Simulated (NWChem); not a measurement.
|  | SMILES | formula | geometry optimised at |
|---|---|---|---|
| A | ClB([SiH3])Cl | BSiH3Cl2 | PBE0/def2-SVP |
| B | [SiH3][Al]([Cl])[Cl] | AlSiH3Cl2 | PBE0/def2-SVP |
| C | [Cl][Ga]([Cl])[SiH3] | GaSiH3Cl2 | PBE0/def2-SVP |
| D | Br/C=C\I | C2H2BrI | PBE0/def2-SVP |

### Question
Rank by static isotropic polarisability, lowest first, as NWChem gives it at PBE0/def2-SVPD; def2 core potentials past Kr.

### Answer
A (71.9 bohr³), D (81.3 bohr³), B (85.3 bohr³), C (88.3 bohr³)
